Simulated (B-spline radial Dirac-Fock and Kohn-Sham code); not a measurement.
## Binding energies of Cm³³⁺

System: Cm³³⁺, configuration [Kr] 4d10 4f14 5s2 5p1; nuclear rms radius 5.8153 fm (A = 247).

Level of theory: multi-electron Dirac-Fock with separately optimised hole states, Breit and Lamb-shift corrections added in first order; a radial atomic solver. Electron correlation is not included. Energies are counted from the vacuum level.

All terms are in eV, carry their sign (relaxation lowers the binding energy) and add up to the binding energy; ⟨r⟩ is the mean radius of the orbital in the initial state.

```csv
subshell,−ε (Koopmans),relaxation,Breit,QED,binding energy,⟨r⟩ (bohr)
K,130234.7,-90.87,-557.10,-298.51,?,0.013
L1,25744.0,-48.17,-71.02,-50.86,25574.0,0.053
L2,24873.9,-54.15,-117.44,-5.09,24697.2,0.043
L3,20125.9,-47.39,-60.67,-6.91,20010.9,0.053
M1,7407.9,-21.79,-14.76,-12.00,7359.4,0.138
M2,7011.9,-23.40,-24.56,-1.58,6962.4,0.129
M3,5891.4,-19.91,-12.03,-1.91,5857.6,0.148
M4,5277.2,-23.45,-10.98,0.78,5243.6,0.128
M5,5056.7,-22.31,-7.44,0.24,5027.2,0.133
N1,2677.8,-5.19,-3.94,-3.30,2665.3,0.296
N2,2494.3,-5.44,-6.41,-0.38,2482.1,0.294
N3,2186.5,-4.08,-2.93,-0.49,2179.0,0.328
N4,1897.8,-4.48,-2.37,0.22,1891.1,0.322
N5,1840.9,-4.08,-1.47,0.09,1835.4,0.332
N6,1463.5,-4.96,-0.65,0.21,1458.1,0.313
N7,1448.0,-4.73,-0.23,0.16,1443.2,0.318
O1,1254.2,-0.55,-1.31,-1.05,1251.3,0.569
"O2,3",1117.1,-0.41,-1.31,-0.14,1115.2,0.631
```

Problem. Which binding energy belongs in the row of K?

Solution. 129288.2 eV, the sum of the terms in that row (to rounding).

For the deepest level, K (1s), the Breit terms make up -0.431 % of the binding energy, QED -0.231 % and orbital relaxation -0.070 %.

Spin-orbit splittings: 2p 4686.2 eV, 3p 1104.8 eV, 3d 216.4 eV, 4p 303.1 eV, 4d 55.73 eV, 4f 14.87 eV.

Going to the tabulated ground configuration of the next ion removes an electron from O2,3 (5p), computed at 1115.2 eV. NIST lists 1180 ± 60 eV as the ionisation energy of this species (theoretical), +64.80 eV from the computed value. Where a p, d or f shell is open in either ion the computed value averages over both j values and all terms, while the table refers to the lowest levels; that difference holds spin-orbit splitting (largest in heavy or highly charged ions), term energies where several electrons share open shells, and correlation, and it can reach 10 % or more.
